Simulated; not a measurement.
Values are calculated unless marked as measured or tabulated.
All-electron atom: Lr59+ in [Kr] 4d6 5p2 (not the ground configuration).

Code: a radial shooting solver on a logarithmic mesh with Libxc functionals. Model: scalar-relativistic Kohn-Sham, r2SCAN, spin-polarised, spherical densities, finite nucleus; open shells are filled with parallel spins first (spin-orbit coupling, left out, can overturn this in heavy ions); meta-GGA in the generalised Kohn-Sham scheme; Fermi nuclear charge, rms radius 5.95 fm (estimated from 0.836 A^(1/3) + 0.57 fm).

Energy parts (eV):
part                       energy
total                  -944340.38
kinetic                1191837.72
electron-nucleus      -2301077.33
Hartree                 176862.70
exchange-correlation    -11963.47

Orbitals (lengths in bohr, moments of r in powers of bohr; r(90%) holds 90 % of the orbital's charge):
orbital	occ.	eigenvalue (eV)	<r^4>	r(90%)
1s up	1	-157261.4	1.045e-07	0.0215
1s down	1	-157259.1	1.045e-07	0.0215
2s up	1	-33513.79	0.00001342	0.0753
2s down	1	-33503.26	0.00001342	0.0753
2p up	3	-27239.68	0.00001401	0.0760
2p down	3	-27229.54	0.00001400	0.0760
3s up	1	-11167.38	0.0004531	0.181
3s down	1	-11163.86	0.0004523	0.181
3p up	3	-9449.210	0.0005874	0.193
3p down	3	-9444.948	0.0005854	0.193
3d up	5	-8244.621	0.0004519	0.182
3d down	5	-8236.125	0.0004510	0.182
4s up	1	-5080.287	0.006821	0.353
4s down	1	-5055.586	0.006840	0.354
4p up	3	-4462.235	0.009135	0.381
4p down	3	-4438.272	0.009149	0.381
4d up	5	-3981.265	0.009564	0.387
4d down	1	-3956.438	0.009559	0.387
5p up	2	-2579.945	0.07629	0.641
5p down	0	-2546.155	0.07718	0.644

The highest occupied level is 5p up at -2579.9 eV. The density falls to 0.001 e/bohr^3 at r = 1.00 bohr.

Timing: the calculation behind this took 0.15 s of wall time on one thread (processor not recorded).
